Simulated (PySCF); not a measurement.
C₅H₄BF, SMILES C1=CB(F)[C@@H]1C#C. Heavy atoms are numbered as in [CH:1]#[C:2][C@@H:3]1[CH:4]=[CH:5][B:6]1[F:7]. Hydrogens are named by the atom that carries them.

Geometry optimised at B3LYP-D3(BJ)/def2-SVP. The structure was generated by enumeration; whether it is a known compound was not checked.

Calculation: PBE/def2-TZVP run with PySCF.

ESP charges are fitted to the potential on shells at 1.4 to 2.0 van der Waals radii. Atomic charges (e), one atom of each kind:

```tsv
atom	Löwdin	ESP fit	Mulliken	IAO	meta-Löwdin
C1 (CH)	-0.11	-0.58	-0.16	-0.26	-0.23
C2	-0.08	0.23	-0.04	[?]	-0.04
C3 (CH)	-0.14	-0.44	-0.21	-0.30	-0.23
C4 (CH)	0.01	0.14	-0.06	-0.04	-0.01
C5 (CH)	-0.03	-0.52	-0.20	[?]	-0.24
B6	-0.62	0.61	0.36	0.51	0.41
F7	0.38	-0.25	-0.20	[?]	-0.24
H on C1	0.13	0.33	0.16	[?]	0.17
H on C3	0.18	0.17	0.11	0.17	0.14
H on C4	0.14	0.11	0.12	[?]	0.13
H on C5	0.14	0.21	0.12	0.16	0.13
```

Question: Complete the blanks. (Estimate from the structure and the level; the computed values follow.)

Answer: 
- C2, IAO: -0.03
- C5 (CH), IAO: -0.31
- F7, IAO: -0.26
- H on C1, IAO: 0.20
- H on C4, IAO: 0.16

Question: Give the Mayer and Wiberg (Löwdin basis) orders of the bonds. (An estimate is asked for; the answer gives what the named calculation found.)

Answer: 
```tsv
bond	Mayer	Wiberg
C1–C2	2.62	2.92
C2–C3	1.21	1.27
C3–C4	0.92	1.06
C4–C5	1.75	1.83
C3–B6	0.84	1.01
C5–B6	1.11	1.25
B6–F7	1.27	2.14
```
